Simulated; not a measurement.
Question: All-electron atom: Lr XIX in [Hg] 5f5 (the NIST ground configuration). Calculated with a radial shooting solver on a logarithmic mesh with Libxc functionals: scalar-relativistic Kohn-Sham, BLYP, spin-polarised, spherical densities, finite nucleus; open shells are filled with parallel spins first (spin-orbit coupling, left out, can overturn this in heavy ions); Fermi nuclear charge, rms radius 5.95 fm (estimated from 0.836 A^(1/3) + 0.57 fm). Some entries of the table are withheld. Estimate them.

orbital,occ.,eigenvalue (eV),<1/r> (bohr^-1)
1s down,1,-154153.5,153.0
1s up,1,-154153.5,153.0
2s up,1,-30480.91,36.15
2s down,1,-30480.87,36.15
2p up,3,-24227.25,27.99
2p down,3,-24227.20,27.99
3s up,1,-8255.996,13.14
3s down,1,-8254.696,13.14
3p up,3,-6562.658,10.90
3p down,3,-6561.256,10.90
3d up,5,-5344.246,9.953
3d down,5,-5343.125,9.954
4s up,1,-2518.789,5.770
4s down,1,-2517.987,5.769
4p up,3,-1967.449,4.897
4p down,3,-1966.777,4.896
4d up,5,-1502.788,4.412
4d down,5,-1502.017,4.412
4f up,7,-1043.370,4.074
4f down,7,-1042.135,4.074
5s up,1,-878.6155,2.717
5s down,1,-874.8242,2.725
5p up,3,-696.0120,2.313
5p down,3,-691.3788,2.319
5d up,5,-528.1740,2.004
5d down,5,-523.1132,2.008
6s up,1,-398.6444,1.380
6s down,1,-394.4477,1.372
5f up,5,-366.0318,1.668
5f down,0,-360.8979,1.668
6p up,0,(1),1.194
6p down,0,(2),1.185
7s up,0,(3),(4)
7s down,0,(5),(6)

Answer: 
(1) 6p up eigenvalue (eV): -334.6600
(2) 6p down eigenvalue (eV): -331.2599
(3) 7s up eigenvalue (eV): -232.5369
(4) 7s up <1/r> (bohr^-1): 0.8230
(5) 7s down eigenvalue (eV): -231.1996
(6) 7s down <1/r> (bohr^-1): 0.8180

Cost: the run behind this needed 0.31 s of wall time on one thread (processor not recorded).
